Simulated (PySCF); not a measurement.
Spinor energies of Fr⁷⁷⁺ (francium, charge +77)

Start: [Ne]. Calculated with PySCF 2.14 in an uncontracted even-tempered set (16 s from 69 bohr⁻², ratio 2.4; 13 p from 90 bohr⁻², ratio 2.4; 5 d from 310 bohr⁻², ratio 2.6; 4 f from 460 bohr⁻², ratio 2.6): generalised Hartree-Fock with the X2C-1e Hamiltonian and a Gaussian nucleus; one run each with spin-orbit coupling (SO) switched off, then screened by Boettger's factors.

```json
{"spinor shell": "1s1/2", "electrons": "2", "ε, spin-free (eV)": "-109455.6", "ε, screened SO (eV)": "-109414.5", "weight of nominal j (screened SO)": "1.000", "rms radius, screened SO (bohr)": "0.0166"}
{"spinor shell": "2s1/2", "electrons": "2", "ε, spin-free (eV)": "-25999.7", "ε, screened SO (eV)": "-25989.4", "weight of nominal j (screened SO)": "1.000", "rms radius, screened SO (bohr)": "0.0661"}
{"spinor shell": "2p1/2", "electrons": "2", "ε, spin-free (eV)": "-23170.1", "ε, screened SO (eV)": "-25369.2", "weight of nominal j (screened SO)": "1.000", "rms radius, screened SO (bohr)": "0.0555"}
{"spinor shell": "2p3/2", "electrons": "4", "ε, spin-free (eV)": "-23170.1", "ε, screened SO (eV)": "-22362.7", "weight of nominal j (screened SO)": "1.000", "rms radius, screened SO (bohr)": "0.0639"}
```

```
   quantity     spin-free   screened SO
E (hartree)  -15901.95875  -15946.50896
        M_J             0             0
       ⟨J²⟩         0.000         0.000
       ⟨L²⟩         0.000         0.073
       ⟨S²⟩         0.000         0.073
```

Breit and QED terms are absent; they matter most for the inner s and p1/2 levels.

Densities and radii are taken from the X2C orbitals without a picture-change correction, which distorts them close to the nucleus.

Without spin-orbit coupling the j labels of p, d and f shells carry no meaning; the spin-free column gives the mean over the occupied spinors of each nl shell.
